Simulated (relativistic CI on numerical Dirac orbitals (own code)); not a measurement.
# What each ingredient does to the levels of Mt¹⁰⁴⁺

Base calculation: Dirac-Coulomb-Breit CI, KLI orbitals optimised for each configuration, model QED (radiative potential, 1s self-energy scaled to tabulated hydrogen-like ionisation energies), unscaled Slater integrals.

Configurations in the expansion (outside the closed core 1s2): 2s2 2p, 2s 2p2, 2p3, 2s2 3s, 2s2 3p, 2s2 3d, 2p2 3s, 2p2 3p, 2s 2p 3s, 2p2 3d, 2s 2p 3p, 2s2 4s, 2s2 4p, 2s 2p 3d, 2s2 4d, 2s2 4f. Levels of other configurations are missing.

Variants: (1) valence Slater integrals scaled by 0.9; (2) Breit term removed; (3) only the first 3 configurations. Shifts of the energy above 2s2 2p 2P°_1/2, in eV, for the lowest level and the first level of each name with at least 55 % of one term (blank where a level changes its place among those of its configuration and J or its character, or is not in the variant):

| Level | Base | Δ(1) | Δ(2) | Δ(3) |
| --- | --- | --- | --- | --- |
| 2s2 2p 2P°_1/2 | 0.0 | 0.0 | 0.0 | 0.0 |
| 2s2 2p 2P°_3/2 | 9838.0 | +1.9 | +97.3 | -1.4 |
| 2s 2p2 4P_3/2 | 10186.0 | +10.4 | +18.6 | -1.3 |
| 2s 2p2 2D_5/2 | 10222.4 | +2.5 | +62.1 | -1.2 |
| 2s 2p2 2D_3/2 | 10368.3 | -9.4 | +35.4 | -0.6 |
| 2s 2p2 2P_1/2 | 10373.6 | -8.4 | +18.2 | -0.6 |
| 2s 2p2 4P_5/2 | 20055.2 | +8.3 | +139.9 | -1.9 |
| 2s 2p2 2S_1/2 | 20253.2 | -7.5 | +99.8 | -1.7 |
| 2s 2p2 2P_3/2 | 20255.7 | -9.7 | +119.9 | -1.3 |
| 2p3 4S°_3/2 | 20635.2 | +4.6 | +44.1 | -1.6 |
| 2p3 2D°_5/2 | 20647.9 | -0.1 | +78.7 | -1.4 |
| 2p3 2P°_1/2 | 20761.5 | -7.0 | +32.6 | -1.2 |
| 2s2 3s 2S_1/2 | 28592.9 | +2.8 | +126.3 |  |
| 2s2 3p 2P°_1/2 | 28748.6 | +3.6 | +104.2 |  |
| 2s 2p 3s 4P°_1/2 | 28922.0 | +5.3 | +49.7 |  |
| 2s 2p 3s 4P°_3/2 | 28952.6 | -0.2 | +75.9 |  |
| 2s 2p 3s 2P°_1/2 | 29031.1 | -6.8 | +61.4 |  |
| 2s 2p 3p 4D_1/2 | 29046.5 | +8.2 | +27.8 |  |
| 2s2 3p 2P°_3/2 | 31658.7 | +2.3 | +131.9 |  |
| 2s2 3d 2D_3/2 | 31739.7 | +2.4 | +142.7 |  |
| 2s 2p 3d 4F°_3/2 | 32053.7 | +5.5 | +56.3 |  |
| 2s2 3d 2D_5/2 | 32358.1 | +2.2 | +145.7 |  |

At this charge energies of transitions that change n are usually good to better than 1 %, and those within a shell (Δn = 0) to a few per cent.

Ionisation energy from the two ground configurations alone: base 49351.3 eV; Breit term removed 49499.9 eV. The NIST ASD value (theoretical) is 49400 eV.

LS names give the leading component of a level, which can be under half, so a name can repeat, a term be missing and a line seem to break the LS rules.

Run times: 4 timed runs behind this took 0.07 to 0.64 s of wall time each, on one thread (processor not recorded).
